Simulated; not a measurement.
`[CH3][Al]([Cl])[BH]O` + `F[Si](F)([SiH3])Cl` → `OB[Si](F)(F)Cl` + `[CH3][Al]([SiH3])[Cl]`  (redistribution)

Computed with an electronic-structure code on PBE0-D4/def2-TZVP structures; ΔE is electronic, products minus reactants. CCSD(T)/CBS is the MP2 limit (def2-TZVPP, def2-QZVPP) plus CCSD(T) − MP2 in def2-TZVPP, frozen cores. Functionals use def2-TZVPP. B3LYP here is the variant with VWN-RPA as its local correlation; programs differ in this. One conformer a species, not always the lowest.

Q: Is it downhill or uphill in electronic energy at CCSD(T)/CBS, and by how much? (Best estimate.)

A: the program gave: Downhill: ΔE = -26.5 kJ/mol.

Q: What do these levels give: B3LYP-D4, r2SCAN, HF/def2-TZVPP, SCS-MP2/def2-TZVPP, MP2/def2-QZVPP, HF/CBS(def2)? (Estimate.)

A: the program gave: B3LYP-D4 -27.0, r2SCAN -29.1, HF/def2-TZVPP -27.9, SCS-MP2/def2-TZVPP -27.6, MP2/def2-QZVPP -26.7, HF/CBS(def2) -27.0 kJ/mol.

Largest T1 diagnostic among the species: 0.013.

Wall-clock times of runs on species here: PBE0-D4/def2-TZVP vibrational analysis (3 runs), 76 s to 1.9 min each. They ran on 2 to 4 threads of Arm Neoverse V1 (where recorded). Some shared hosts; development build.
